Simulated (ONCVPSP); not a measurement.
**Before and after: ONCV potential for Cm (Z = 96)**

ONCVPSP 4.0.1 input, shortened (lines: element, Z, core and valence counts, functional; n l f; lmax; l rc ep ncon nbas qcut; lloc lpopt rc5 dvloc0; l nproj debl; icmod fcfact rcfact), PBE, fully relativistic:

```
  Cm 96.00   13    4        4      upf
    1    0    2.00
    2    0    2.00
    2    1    6.00
    3    0    2.00
    3    1    6.00
    3    2   10.00
    4    0    2.00
    4    1    6.00
    4    2   10.00
    4    3   14.00
    5    0    2.00
    5    1    6.00
    5    2   10.00
    5    3    7.00
    6    0    2.00
    6    1    6.00
    6    2    1.00
    3
    0    2.10    0.00    4    7    6.20
    1    1.65    0.00    5   10    5.50
    2    3.50    0.00    5   10    4.70
    3    1.55    0.00    4    9   13.00
    4    1    1.45   -1.00
    0    2    1.50
    1    2    3.20
    2    2    3.80
    3    2    1.60
    3    3.00    1.65
```

Open shells are filled in proportion to 2j + 1.

In the s channel the program set the typed energies aside and used -2.558, 0.050 Ha.

All-electron outer shells of the reference configuration (PBE, scalar-relativistic, ld1.x):

```csv
shell,level (eV),outermost node (bohr),outermost maximum (bohr)
6s,-69.97,0.72,1.23
6p,-39.80,0.82,1.49
5f,-20.66,0.40,0.91
6d,-14.52,0.98,2.11
```

Change: local potential polynomial inside 1.35 bohr (lpopt 5, dvloc0 2 Ha).

Cutoffs: the cutoffs (Ha) at which the residual kinetic energy of the hardest occupied pseudo-wave falls to 1 and 0.1 mHa per electron; they do not see the model core or the augmentation charge, which bear on the density cutoff. Errors are all-electron minus pseudo energies relative to the spin-unpolarised reference configuration.

Question: How do hardness, ghosts and transferability respond?

Answer: The potential gets neither clearly harder nor softer (57 Ha and 116 Ha → 57 Ha and 116 Ha); a bound ghost appears in s, which as a rule spoils a file; the lowest positive-energy flag moves from s at 56.1 eV to p3/2 at 111.6 eV; of the 4 tests that both files solve, the error grows in 2 and shrinks in 0 by more than 15 % and 0.3 meV (median size 5.3 → 9.6 meV); the range in which the s phases agree widens (upper end 2.0 → at the end of the scan). In the separable form a ghost depends on how the local part lies against the semilocal potential of the channel, so the choice of the local part can create or remove one.

| quantity | base | changed |
| --- | --- | --- |
| cutoff, loose | 57 Ha | 57 Ha |
| cutoff, tight | 116 Ha | 116 Ha |
| bound ghosts | none | s |
| GHOST(+) flags under 300 eV | s at 56.1 eV | p3/2 at 111.6 eV, p1/2 at 184.8 eV |
| error for 5f7 6s2 6p6 6d1 7s2, meV [ΔE -19.99 eV] | -7.7 | -14 |
| error for 5f7 6s2 6p6 6d1 7s1, meV [ΔE -12.84 eV] | -2.9 | -5.5 |
| error for 5f7 6s2 6p6 6d0, meV [ΔE 18.72 eV] | -22 | -21 |
| error for 5f7 6s2 6p6 6d1 7p2, meV [ΔE -12.82 eV] | +0.3 | +0.5 |
| s: phases at 2.13 bohr within 0.05 rad from the reference energy up to (Ha; the scan ends near 5) | 2.0 | to the end of the scan |
| p3/2: phases at 1.68 bohr within 0.05 rad from the reference energy up to (Ha; the scan ends near 5) | 4.4 | 3.8 |
| p1/2: phases at 1.68 bohr within 0.05 rad from the reference energy up to (Ha; the scan ends near 5) | 4.2 | 4.1 |
| d5/2: phases at 3.56 bohr within 0.05 rad from the reference energy up to (Ha; the scan ends near 5) | 0.3 | 0.3 |
| d3/2: phases at 3.56 bohr within 0.05 rad from the reference energy up to (Ha; the scan ends near 5) | to the end of the scan | to the end of the scan |
| f7/2: phases at 1.57 bohr within 0.05 rad from the reference energy up to (Ha; the scan ends near 5) | to the end of the scan | to the end of the scan |
| f5/2: phases at 1.57 bohr within 0.05 rad from the reference energy up to (Ha; the scan ends near 5) | to the end of the scan | to the end of the scan |
| rms error of d²Exc/dni dnj with the model core, mHa | 2.73 | 2.73 |

 A true bound ghost makes a file unfit for plane-wave use even where its test errors are small: the radial tests pick states by their node count and pass the ghost by.

Two timed runs behind this needed 12 s of wall time each, on one thread (processor not recorded).
